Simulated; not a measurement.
Am I, configuration [Rn] 5f7 7s1 7p1 (not the ground configuration). Method: scalar-relativistic Kohn-Sham, BLYP, spin-polarised, spherical densities, finite nucleus; open shells are filled with parallel spins first (spin-orbit coupling, left out, can overturn this in heavy ions); Fermi nuclear charge, rms radius 5.9048 fm; computed with a radial shooting solver on a logarithmic mesh with Libxc functionals.

Normalised radial functions P(r) = r R(r), r in bohr:

```
   r/bohr * 6s up, o 5f up (the largest magnitude, 1.02, reaches the edge; | marks zero, & curves that meet)
 0.000869                             o *
 0.001216                             o *
 0.001702                             o  *
 0.002362                             o  *
 0.003305                             o  *
 0.004625                             o   *
 0.006421                             o  *
 0.008985                             o  *
  0.01257                             o*
  0.01745                            *o
  0.02442                         *   o
  0.03418                        *    o
  0.04744                         *   |o
  0.06639                             | &
   0.0929                             |   o  *
    0.129                             |    *  o
   0.1805                        *    |          o
   0.2525                   *         |           o
   0.3506                             | *  o
   0.4906                      o      |              *
    0.681         o                   |    *
   0.9529    o     *                  |
    1.333  *     o                    |
    1.851            *  o             |
     2.59                     o *     |
    3.625                          o *|
    5.032                            o*
    7.041                             &
    9.853                             &
    13.68                             &
    19.14                             &
```

6s up: eigenvalue -53.084 eV, 5 radial nodes at r = 0.0145, 0.0601, 0.155, 0.339, 0.732 bohr, <r> = 1.38 bohr, 90 % of the charge inside 1.97 bohr. 5f up: eigenvalue -4.852 eV, 1 radial node at r = 0.410 bohr, <r> = 1.34 bohr, 90 % of the charge inside 2.19 bohr.

Cost: the run behind this needed 0.48 s of wall time on one thread (processor not recorded).
